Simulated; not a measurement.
Question: The mean radii <r> (bohr) of the occupied orbitals of an atom or ion are listed with their occupations. Method: scalar-relativistic Kohn-Sham, BLYP, spin-polarised, spherical densities, point nucleus; computed with a radial shooting solver on a logarithmic mesh with Libxc functionals.

orbital  occ.       <r>
1s up       1  0.009354
1s down     1  0.009354
2s up       1   0.03942
2s down     1   0.03942
2p up       3   0.04060
2p down     3   0.04060
3s up       1    0.1035
3s down     1    0.1035
3p up       3    0.1145
3p down     3    0.1145
3d up       5    0.1059
3d down     5    0.1059
4s up       1    0.2208
4s down     1    0.2208
4p up       3    0.2511
4p down     3    0.2511
4d up       5    0.2595
4d down     5    0.2595
4f up       7    0.2459
4f down     7    0.2459
5s up       1    0.4345
5s down     1    0.4345
5p up       3    0.5084
5p down     3    0.5084
5d up       5    0.5721
5d down     5    0.5721
6s up       1    0.8771
6s down     1    0.8771
5f up       7    0.6729
5f down     7    0.6728
6p up       3     1.106
6p down     3     1.105
6d up       5     1.554
6d down     5     1.543
7s up       1     2.163
7s down     1     2.144
7p up       2     3.582

Name the element and its charge. Open shells, if any, are filled with parallel spins first.

Answer: Z = 114, flerovium, charge 0: Fl in [Rn] 5f14 6d10 7s2 7p2. The 1s radius gives Z: for a bare nucleus <r> = (2 gamma + 1)/(2Z) with gamma = sqrt(1 - (Z/c)^2), 0.009254 bohr for Z = 114, and screening makes it slightly larger (0.009354 here). The occupations add up to 114, and the charge is Z minus that.

Cost: the calculation behind this took 0.42 s on one thread of Intel Xeon Platinum 8375C. The host was shared with other jobs.
